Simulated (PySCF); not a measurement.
C2H10Al2O4, singlet, at a GFN2-xTB geometry (such geometries of metal compounds can be far from the true shape); REVPBE/STO-3G (PySCF).

Here is a job for PySCF.
```python
from pyscf import gto, scf, dft

mol = gto.M(
    atom='''
Al    1.27861664   -0.10478913   -0.00879224
Al   -1.27847983    0.10484609    0.02037651
C    -0.03670196    1.75562341   -0.31964601
H     0.98916116    1.90607584    0.06485734
H    -0.64017985    2.51850419    0.18371512
H    -0.01312590    2.02294181   -1.37683142
O     1.80905857   -0.01905133    1.54985466
H     2.01234836   -0.03476708    2.47020330
O     2.29792983    0.02830284   -1.29494058
H     2.83484455    0.05258999   -2.06927220
C     0.02934674   -1.75868539   -0.30314788
H    -0.98713227   -1.90523122    0.10693582
H     0.64463238   -2.51665061    0.19329687
H    -0.01915844   -2.03638178   -1.35680243
O    -1.77195451    0.03449775    1.59188330
H    -1.95345427    0.05928468    2.51657720
O    -2.32786724   -0.04076578   -1.23997014
H    -2.88291617   -0.07260220   -2.00112969
''',
    basis='sto-3g',
    verbose=4,
)

mf = dft.RKS(mol)
mf.xc = 'revpbe'
mf.kernel()
```

Output, abridged:

```
PySCF version 2.14.0

[INPUT] verbose = 4
[INPUT] num. atoms = 18
[INPUT] num. electrons = 80
[INPUT] charge = 0
[INPUT] spin (= nelec alpha-beta = 2S) = 0
[INPUT] symmetry False subgroup None
[INPUT] Mole.unit = angstrom
[INPUT] Symbol           X                Y                Z      unit          X                Y                Z       unit  Magmom
[INPUT]  1 Al     1.278616640000  -0.104789130000  -0.008792240000 AA    2.416235267912  -0.198022756531  -0.016614925621 Bohr   0.0
[INPUT]  2 Al    -1.278479830000   0.104846090000   0.020376510000 AA   -2.415976734480   0.198130395331   0.038506023274 Bohr   0.0
[INPUT]  3 C     -0.036701960000   1.755623410000  -0.319646010000 AA   -0.069356652635   3.317647422775  -0.604043415710 Bohr   0.0
[INPUT]  4 H      0.989161160000   1.906075840000   0.064857340000 AA    1.869243685457   3.601961310250   0.122562609768 Bohr   0.0
[INPUT]  5 H     -0.640179850000   2.518504190000   0.183715120000 AA   -1.209764586965   4.759283162670   0.347171261742 Bohr   0.0
[INPUT]  6 H     -0.013125900000   2.022941810000  -1.376831420000 AA   -0.024804356138   3.822805986832  -2.601834303496 Bohr   0.0
[INPUT]  7 O      1.809058570000  -0.019051330000   1.549854660000 AA    3.418625240597  -0.036001796009   2.928800840281 Bohr   0.0
[INPUT]  8 H      2.012348360000  -0.034767080000   2.470203300000 AA    3.802787267618  -0.065700259351   4.668007708997 Bohr   0.0
[INPUT]  9 O      2.297929830000   0.028302840000  -1.294940580000 AA    4.342458032168   0.053484616147  -2.447083043785 Bohr   0.0
[INPUT] 10 H      2.834844550000   0.052589990000  -2.069272200000 AA    5.357079805216   0.099380677994  -3.910357735176 Bohr   0.0
[INPUT] 11 C      0.029346740000  -1.758685390000  -0.303147880000 AA    0.055457301249  -3.323433726374  -0.572866468443 Bohr   0.0
[INPUT] 12 H     -0.987132270000  -1.905231220000   0.106935820000 AA   -1.865409639020  -3.600365209771   0.202079412706 Bohr   0.0
[INPUT] 13 H      0.644632380000  -2.516650610000   0.193296870000 AA    1.218178649227  -4.755780404120   0.365278145036 Bohr   0.0
[INPUT] 14 H     -0.019158440000  -2.036381780000  -1.356802430000 AA   -0.036204204574  -3.848203849254  -2.563984997844 Bohr   0.0
[INPUT] 15 O     -1.771954510000   0.034497750000   1.591883300000 AA   -3.348508729088   0.065191299414   3.008223459269 Bohr   0.0
[INPUT] 16 H     -1.953454270000   0.059284680000   2.516577200000 AA   -3.691493567162   0.112031808582   4.755641679325 Bohr   0.0
[INPUT] 17 O     -2.327867240000  -0.040765780000  -1.239970140000 AA   -4.399031537947  -0.077036159454  -2.343203967239 Bohr   0.0
[INPUT] 18 H     -2.882916170000  -0.072602200000  -2.001129690000 AA   -5.447922001380  -0.137198274041  -3.781587053836 Bohr   0.0

nuclear repulsion = 572.371002552284
number of shells = 38
number of NR pGTOs = 174
number of NR cGTOs = 58
basis = sto-3g
ecp = {}

******** <class 'pyscf.dft.rks.RKS'> ********
method = RKS
initial guess = minao
damping factor = 0
level_shift factor = 0
DIIS = <class 'pyscf.scf.diis.CDIIS'>
diis_start_cycle = 1
diis_space = 8
diis_damp = 0
SCF conv_tol = 1e-09
SCF conv_tol_grad = None
SCF max_cycles = 50
direct_scf = True
direct_scf_tol = 1e-13
XC library pyscf.dft.libxc version 7.1.2
    S. Lehtola, C. Steigemann, M. J. T. Oliveira, and M. A. L. Marques,  SoftwareX 7, 1–5 (2018)
XC functionals = revpbe
    Y. Zhang and W. Yang,  Phys. Rev. Lett. 80, 890 (1998)
    J. P. Perdew, K. Burke, and M. Ernzerhof,  Phys. Rev. Lett. 77, 3865 (1996)
    J. P. Perdew, K. Burke, and M. Ernzerhof,  Phys. Rev. Lett. 78, 1396 (1997)
radial grids:
    Treutler-Ahlrichs [JCP 102, 346 (1995); DOI:10.1063/1.469408] (M4) radial grids

becke partition: Becke, JCP 88, 2547 (1988); DOI:10.1063/1.454033
pruning grids: <function nwchem_prune>
grids dens level: 3
symmetrized grids: False
atomic radii adjust function: <function treutler_atomic_radii_adjust>
small_rho_cutoff = 0
Set gradient conv threshold to 3.16228e-05
Initial guess from minao.
tot grids = 221008
init E= -857.483403150758
  HOMO = -0.394933481501775  LUMO = -0.0718747918843027  gap/eV = 8.79087
cycle= 1 E= -856.178051220159  delta_E= 1.31  |g|= 1.27  |ddm|= 5.06
  HOMO = 0.207133330720846  LUMO = 0.23783249467529  gap/eV = 0.83537
cycle= 2 E= -854.855241052303  delta_E= 1.32  |g|= 2.55  |ddm|= 5.26
  HOMO = 0.00236154584059156  LUMO = 0.229655991941708  gap/eV = 6.18500
cycle= 3 E= -856.682056699078  delta_E= -1.83  |g|= 0.431  |ddm|= 4.16
  HOMO = -0.0141220421679902  LUMO = 0.168988189644365  gap/eV = 4.98268
cycle= 4 E= -856.743019551049  delta_E= -0.061  |g|= 0.131  |ddm|= 0.859
  HOMO = -0.0207935538683107  LUMO = 0.168796989555058  gap/eV = 5.15902
cycle= 5 E= -856.748059577009  delta_E= -0.00504  |g|= 0.027  |ddm|= 0.19
  HOMO = -0.019583506887588  LUMO = 0.171757161770547  gap/eV = 5.20664
cycle= 6 E= -856.748339819819  delta_E= -0.00028  |g|= 0.00659  |ddm|= 0.0486
  HOMO = -0.0199549468106535  LUMO = 0.171843077119641  gap/eV = 5.21909
cycle= 7 E= -856.748353997032  delta_E= -1.42e-05  |g|= 0.00268  |ddm|= 0.0146
  HOMO = -0.0201898942546991  LUMO = 0.171862573303263  gap/eV = 5.22601
cycle= 8 E= -856.748356571283  delta_E= -2.57e-06  |g|= 0.000111  |ddm|= 0.00477
  HOMO = -0.0201890940987691  LUMO = 0.171876436514798  gap/eV = 5.22637
cycle= 9 E= -856.748356576365  delta_E= -5.08e-09  |g|= 1.21e-05  |ddm|= 0.000223
  HOMO = -0.0201910575774441  LUMO = 0.171875629969042  gap/eV = 5.22640
cycle= 10 E= -856.748356576442  delta_E= -7.71e-11  |g|= 1.87e-06  |ddm|= 3.36e-05
  HOMO = -0.0201905384300951  LUMO = 0.171875553647728  gap/eV = 5.22638
Extra cycle  E= -856.748356576444  delta_E= -1.59e-12  |g|= 2.15e-06  |ddm|= 7.41e-06
converged SCF energy = -856.748356576444
```
